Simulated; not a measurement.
Reactions of ClH$_{6}$SbSi$_{2}$, SMILES `[SiH3][Sb]([SiH3])[Cl]`.

Gas-phase electronic energies from the program, PBE0-D4/def2-TZVP geometries. CBS: MP2 limit from def2 TZ/QZ plus the TZ coupled-cluster correction, frozen cores. This one scheme is used for every species. DFT in def2-TZVPP. Open shells (•) are unrestricted, without spin–orbit coupling. def2 core potentials past Kr. For Sb outer-core shells are correlated without core-valence functions, which leaves a few kJ/mol of doubt a bond. Each species was taken in one conformer, which may not be the lowest.

```csv
reaction,ωB97M-V (kJ/mol),r2SCAN-D4 (kJ/mol),CCSD(T)/CBS(def2) (kJ/mol)
`[SiH3][Sb]([SiH3])[Cl]` + `CC[O][Al]([F])[F]` → `CC[O][Sb]([SiH3])[Cl]` + `[F][Al]([F])[SiH3]`,137,133,134
`[SiH3][Sb]([SiH3])[Cl]` + PH₃ → `[SiH3]P` + `[SiH3][SbH][Cl]`,21,19,24
`[SiH3][Sb]([SiH3])[Cl]` + `[OH][Al]([F])[F]` → `[F][Al]([F])[O][SiH3]` + `[SiH3][SbH][Cl]`,-67,-63,-63
`[SiH3][Sb]([SiH3])[Cl]` + `N=CBO` → `N=C([SiH3])BO` + `[SiH3][SbH][Cl]`,61,64,66
`[SiH3][Sb]([SiH3])[Cl]` + `O[Si](O)(F)O[SiH3]` → `O[Si](F)(O[SiH3])O[SiH3]` + `[SiH3][SbH][Cl]`,-64,-59,-60
`[SiH3][Sb]([SiH3])[Cl]` + `C=CC=S` → `C=C([SiH3])C=S` + `[SiH3][SbH][Cl]`,53,61,58
`[SiH3][Sb]([SiH3])[Cl]` + `[SiH3]SS` → `[SiH3]SS[SiH3]` + `[SiH3][SbH][Cl]`,-21,-19,-18
`[SiH3][Sb]([SiH3])[Cl]` + `NN[SiH3]` → `[SiH3][SbH][Cl]` + `NN([SiH3])[SiH3]`,-15,-10,-12
`[SiH3][Sb]([SiH3])[Cl]` + `CSCS` → `CSCS[SiH3]` + `[SiH3][SbH][Cl]`,-20,-19,-16
`[SiH3][Sb]([SiH3])[Cl]` → `[SiH3][Sb][Cl]`• + `[SiH3]`•,246,230,257
```

Largest T1 diagnostic: 0.016, for `C=C([SiH3])C=S`.

Wall-clock times of runs on species here (4 to 14 atoms): PBE0-D4/def2-TZVPP single point (23 runs), 0.6 to 6 s each on 2 to 4 threads, plus one NVIDIA H100 GPU for 2 of the runs; PBE0-D4/def2-TZVP vibrational analysis (20 runs), 8.5 s to 3.7 min each on 2 to 4 threads, plus one NVIDIA H100 GPU for one of the runs. They ran on various AMD EPYC, Arm Neoverse and Intel Xeon processors (where recorded). Some hosts and some GPUs were shared with other jobs. The program was a development build.
